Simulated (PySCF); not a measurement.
Spectrum to structure. Method used: PySCF 2.14.0, density-fitted response routines, TDDFT CAM-B3LYP/def2-SVPD, vertical, gas phase, core orbitals frozen in the response. Geometries: PBE0-D3(BJ)/def2-SVP, one conformer each.

| state | E (eV) | λ (nm) | f |
| --- | --- | --- | --- |
| S1 | 6.70 | 185.1 | 0.0000 |
| S2 | 6.88 | 180.2 | 0.067 |
| S3 | 6.95 | 178.4 | 0.105 |
| S4 | 7.11 | 174.5 | 0.0002 |
| S5 | 7.29 | 170.0 | 0.0001 |
| S6 | 7.90 | 156.9 | 0.066 |
| S7 | 7.92 | 156.5 | 0.044 |
| S8 | 8.07 | 153.6 | 0.022 |
| S9 | 8.65 | 143.4 | 0.014 |
| S10 | 8.70 | 142.5 | 0.065 |
| S11 | 8.76 | 141.6 | 0.0000 |
| S12 | 8.80 | 140.9 | 0.0039 |
| S13 | 8.82 | 140.5 | 0.0079 |
| S14 | 8.97 | 138.2 | 0.0013 |
| S15 | 9.00 | 137.8 | 0.0020 |

Triplets computed (Tamm–Dancoff): 5.96, 6.34, 6.62, 6.68 eV.

Orbital energies (eV): HOMO-3 -10.92, HOMO-2 -10.87, HOMO-1 -10.17, HOMO -8.97, LUMO 0.60, LUMO+1 0.69, LUMO+2 1.43.

**Question.** Which candidate is it?
A. `CC1[O][Al]([CH3])([CH3])<-[O]=1`
B. `C[S@+]([AlH3-])CS(C)(=O)=O`
C. `O=CC1COBOC1`

**Answer.** A. Its S1, at 6.70 eV, is the highest among the candidates; the nearest of the others has S1 at 6.43 eV. S1 is HOMO-2→LUMO+1 (47%), HOMO-2→LUMO (46%). Löwdin shares by element: HOMO carbon 57% or more, aluminium 19%, hydrogen 4% or more (atoms not listed hold the other 20%); LUMO aluminium 26%, oxygen 22%, carbon 21% or more (atoms not listed hold the other 32%). At the same level the other candidates give, for their lowest levels:
- `O=CC1COBOC1`: 4.15 eV (f 0.000); 7.16 eV (f 0.035); 7.28 eV (f 0.049); 7.63 eV (f 0.004); 7.67 eV (f 0.037); T1 3.54 eV; HOMO -9.48, LUMO -0.33 eV
- `C[S@+]([AlH3-])CS(C)(=O)=O`: 6.43 eV (f 0.005); 6.66 eV (f 0.002); 6.75 eV (f 0.001); 7.19 eV (f 0.013); 7.27 eV (f 0.029); T1 5.92 eV; HOMO -9.30, LUMO 0.38 eV

Cost: 3 timed runs behind this (TDDFT CAM-B3LYP/def2-SVPD; inputs of 15 to 19 atoms) needed 56 s to 15 min of wall time each, on one thread of various Arm Neoverse and Intel Xeon processors. The hosts were shared with other jobs, which can slow a run.
